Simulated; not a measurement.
Effect of the nuclear size on neutral radon, [Rn]. All-electron calculation, Dirac Kohn-Sham, relativistic LDA (MacDonald-Vosko exchange, VWN5 correlation), spin-unpolarised, spherical densities, finite nucleus; Fermi nuclear charge, rms radius 5.6915 fm. Program: a radial shooting solver on a logarithmic mesh with Libxc functionals. The rms radius is varied about that value; shifts are against it.

rms radius (fm) = 5.0484: total energy shift (eV) -42.3; density at nucleus (e/bohr^3) 3.918e+06; 1s1/2 shift (meV) -16600; 2s1/2 shift (meV) -2620; 5p1/2 shift (meV) -0.162; 6s1/2 shift (meV) -5.45; 6p1/2 shift (meV) 0.131; 6p3/2 shift (meV) 0.367; 7s1/2 (empty) shift (meV) -0.426
rms radius (fm) = 5.2988: total energy shift (eV) -26.1; density at nucleus (e/bohr^3) 3.828e+06; 1s1/2 shift (meV) -10200; 2s1/2 shift (meV) -1620; 5p1/2 shift (meV) -0.101; 6s1/2 shift (meV) -3.37; 6p1/2 shift (meV) 0.081; 6p3/2 shift (meV) 0.227; 7s1/2 (empty) shift (meV) -0.263
rms radius (fm) = 5.6915: total energy shift (eV) 0; density at nucleus (e/bohr^3) 3.698e+06; 1s1/2 shift (meV) 0.000; 2s1/2 shift (meV) 0.000; 5p1/2 shift (meV) 0.000; 6s1/2 shift (meV) 0.000; 6p1/2 shift (meV) 0.000; 6p3/2 shift (meV) 0.000; 7s1/2 (empty) shift (meV) 0.000
rms radius (fm) = 6.1184: total energy shift (eV) 29.5; density at nucleus (e/bohr^3) 3.571e+06; 1s1/2 shift (meV) 11500; 2s1/2 shift (meV) 1830; 5p1/2 shift (meV) 0.119; 6s1/2 shift (meV) 3.80; 6p1/2 shift (meV) -0.091; 6p3/2 shift (meV) -0.256; 7s1/2 (empty) shift (meV) 0.297
rms radius (fm) = 6.8639: total energy shift (eV) 83.6; density at nucleus (e/bohr^3) 3.377e+06; 1s1/2 shift (meV) 32700; 2s1/2 shift (meV) 5170; 5p1/2 shift (meV) 0.347; 6s1/2 shift (meV) 10.8; 6p1/2 shift (meV) -0.255; 6p3/2 shift (meV) -0.727; 7s1/2 (empty) shift (meV) 0.840

Slopes of the eigenvalues against <r^2> in GHz/fm^2, as finite differences over the two radii next to the reference (eigenvalue slopes, not the field-shift constants of lines): 1s1/2 563000, 2s1/2 89000, 5p1/2 5.68, 6s1/2 185, 6p1/2 -4.42, 6p3/2 -12.5, 7s1/2 (empty) 14.5.

Cost: 5 timed runs behind this took 0.24 s of wall time each, on one thread (processor not recorded).
